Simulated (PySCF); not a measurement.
Cl₂Ni (SMILES [Cl][Ni][Cl]), triplet, at a GFN2-xTB geometry (such geometries of metal compounds can be far from the true shape).

PySCF was given this input:
```python
from pyscf import gto, scf, dft

mol = gto.M(
    atom='''
Ni    0.00000000    0.00000000    0.00000000
Cl    0.00000000    0.00000000    1.93482584
Cl   -0.00000000   -0.00000000   -1.93482584
''',
    basis='def2-tzvp',
    spin=2,
    verbose=4,
)

mf = dft.UKS(mol)
mf.xc = 'wb97x'
mf.grids.atom_grid = (99, 590)
mf.grids.prune = None
mf.kernel()
```

Q: What <S^2> does PySCF with WB97X/def2-TZVP give?

A: 2.011

Q: Estimate the Mulliken (on the basis functions themselves) charges in atom order that WB97X/def2-TZVP returns for this input.

A: Ni1 0.62, Cl2 -0.31, Cl3 -0.31

Q: Predict the HOMO energy from WB97X/def2-TZVP.

A: -11.69 eV

These values belong to the state on which the SCF converged, which isn't shown to be the lowest.

Q: Roughly what does it cost on one core?

A: about 60 core-seconds (a rough figure).
